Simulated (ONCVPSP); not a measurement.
**nobelium: one change to an ONCV potential, before and after**

No, optimised norm-conserving Vanderbilt (ONCV), made with ONCVPSP 4.0.1 (PBEsol, fully relativistic). Core [Xe] 4f14 5d10, reference 5f14 6s2 6p6 7s1 (charge +1). Waves: 6s+7s: rc 2.30 bohr, ncon 3, nbas 8, qcut 6.3 1/bohr, 2 projectors; 6p: rc 2.35 bohr, ncon 4, nbas 9, qcut 5.2 1/bohr, 2 projectors, debl 3.4 Ha; d scattering state at 0.22 Ha: rc 1.95 bohr, ncon 4, nbas 7, qcut 4.9 1/bohr, 2 projectors, debl 2.4 Ha; 5f: rc 0.85 bohr, ncon 4, nbas 8, qcut 12.9 1/bohr, 1 projector. Local part: polynomial inside 0.60 bohr (lpopt 4, dvloc0 0 Ha). Core correction: polynomial model core, fcfact 0.65.

Open shells are filled in proportion to 2j + 1.

In the d channel the program set the typed energies aside and used 0.050, 2.450 Ha (j = l + 1/2; the other j can differ).

Change: reference 5f14 6s2 6p6 7s1.75 7p0.25; wave 6p: rc 2.35 bohr, ncon 4, nbas 9, qcut 5.2 1/bohr, 2 projectors, debl 3.4 Ha becomes 6p+7p: rc 2.35 bohr, ncon 4, nbas 9, qcut 5.2 1/bohr, 2 projectors.

Cutoffs: the cutoffs (Ha) at which the residual kinetic energy of the hardest occupied pseudo-wave falls to 1 and 0.1 mHa per electron; they do not see the model core or the augmentation charge, which bear on the density cutoff. Errors are all-electron minus pseudo energies relative to the spin-unpolarised reference configuration.

What does the change do?

The potential gets neither clearly harder nor softer (230 Ha and 368 Ha → 230 Ha and 368 Ha); both files keep a bound ghost (d, p, s); the number of tests with a reliable result goes from 4 to 2; the range in which the p3/2 phases agree narrows (upper end 4.7 → 3.6).

| quantity | base | changed |
| --- | --- | --- |
| cutoff, loose | 230 Ha | 230 Ha |
| cutoff, tight | 368 Ha | 368 Ha |
| loose cutoff by channel | s 11 Ha, p 9.6 Ha, f 230 Ha | s 11 Ha, p 9.6 Ha, f 230 Ha |
| bound ghosts | s, p3/2, d5/2, p1/2, d3/2 | s, p3/2, d5/2, p1/2, d3/2 |
| GHOST(+) flags under 300 eV | s at 13.2 eV, p3/2 at 155.1 eV | s at 18.8 eV, p3/2 at 119.5 eV |
| tests with a reliable result | 4 of 4 | 2 of 4 |
| s: phases at 2.33 bohr within 0.05 rad from the reference energy up to (Ha; the scan ends near 5) | 0.4 | 0.6 |
| p3/2: phases at 2.38 bohr within 0.05 rad from the reference energy up to (Ha; the scan ends near 5) | 4.7 | 3.6 |
| p1/2: phases at 2.38 bohr within 0.05 rad from the reference energy up to (Ha; the scan ends near 5) | 4.7 | 4.1 |
| d5/2: phases at 1.98 bohr within 0.05 rad from the reference energy up to (Ha; the scan ends near 5) | 4.6 | 4.7 |
| d3/2: phases at 1.98 bohr within 0.05 rad from the reference energy up to (Ha; the scan ends near 5) | 4.5 | 4.6 |
| f7/2: phases at 0.86 bohr within 0.05 rad from the reference energy up to (Ha; the scan ends near 5) | to the end of the scan | to the end of the scan |
| f5/2: phases at 0.86 bohr within 0.05 rad from the reference energy up to (Ha; the scan ends near 5) | to the end of the scan | to the end of the scan |
| rms error of d²Exc/dni dnj with the model core, mHa | 2.18 | 1.73 |

 A true bound ghost makes a file unfit for plane-wave use even where its test errors are small: the radial tests pick states by their node count and pass the ghost by.

Of two timed runs behind this, the shorter took 12 s of wall time and the longer 13 s, on one thread (processor not recorded).
